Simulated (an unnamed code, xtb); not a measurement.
# Relative energy of two structures of C3H5Ga

Structure X is `C/C=[CH]\[Ga]`, a singlet and structure Y is a singlet given by its coordinates. Both are isolated molecules in the gas phase, relaxed with PBE0-D3(BJ)/def2-SVP.

X (Å):

```xyz
9

C     0.0731    0.3247    1.3602
C    -1.3432    0.7584    1.5757
C    -2.3017    0.8169    0.6314
Ga   -2.0069    0.3158   -1.3162
H     0.7801    1.1258    1.6346
H     0.2763    0.0424    0.3138
H     0.3248   -0.5409    1.9960
H    -1.5713    1.0448    2.6156
H    -3.2893    1.1621    0.9789
```

Y (Å):

```xyz
9

C    -0.1169   -0.0117    0.4487
C    -0.6219    0.8055    1.4717
C    -1.9679    0.8276    1.8678
Ga   -1.9742    1.0604   -0.4441
H     0.9132    0.1048    0.1059
H    -0.5539   -1.0052    0.2799
H    -0.0201    1.6862    1.7359
H    -2.3210    1.5712    2.5851
H    -2.5644   -0.0935    1.8207
```

Close contacts (Å): C1–C2 1.40, C1–Ga4 2.32, C2–C3 1.40, C2–Ga4 2.36, C3–Ga4 2.32, C1–H5 1.09, C1–H6 1.10, C2–H7 1.10, C3–H8 1.09, C3–H9 1.10.

Energies in hartree; the thermal terms are from PBE0-D3(BJ)/def2-SVP harmonic frequencies (ideal gas, rigid rotor, one conformer each, 298.15 K, 1 atm) and include the zero-point energy:

|  | X | Y |
| --- | --- | --- |
| E, CCSD(T)/def2-SVP | −2040.047638 | −2040.050030 |
| E, MP2/def2-SVP | −2039.990853 | −2039.998453 |
| E, MP2/def2-TZVPP | −2040.465560 | −2040.479628 |
| zero-point energy | 0.068648 | 0.068421 |
| H(298 K) − E | 0.075086 | 0.074501 |
| G(298 K) − E | 0.038942 | 0.039627 |

Task: Correct the CCSD(T) difference for the basis set by the MP2 change, then work out ΔE, ΔE₀, ΔH and ΔG for X → Y in kJ/mol (1 Eh = 2625.50 kJ/mol) and the equilibrium ratio [Y]/[X].

Result: 1. Differences Y − X: CCSD(T) −0.002392, MP2 in the small set −0.007600, MP2 in the large set −0.014068 Eh.
2. ΔE = −0.002392 + (−0.014068 − (−0.007600)) = −0.008860 Eh = −23.26 kJ/mol.
3. ΔE₀ = ΔE + ΔZPE = −0.008860 + (−0.000227) Eh = −23.86 kJ/mol.
4. ΔH = ΔE + (−0.000585) Eh = −24.80 kJ/mol.
5. ΔG = ΔE + (+0.000685) Eh = −21.46 kJ/mol, so ΔS = (ΔH − ΔG)/T = −11.2 J/(mol K).
6. kT = 0.9442 mEh, so K = [Y]/[X] = exp(−ΔG/kT) = exp(+8.66) ≈ 5.8 × 10^3.

Structure Y is favoured at this temperature. An error of 4 kJ/mol in ΔG would change K by a factor of 5. The basis-set step is large, which makes the value less sure. HF/def2-SVP gave ΔE the other sign. Mirror images and further conformers aren't counted.

Other levels gave ΔE = −27.5 (PBE0-D3(BJ)/def2-SVP); +23.6 (HF/def2-SVP); −20.0 (MP2/def2-SVP); −6.3 (CCSD(T)/def2-SVP) kJ/mol. The correlated steps freeze 12 core orbitals; the filled d shell of Ga is correlated, in a basis made for valence electrons. Programs: unnamed code.

The unnamed code was a development build.
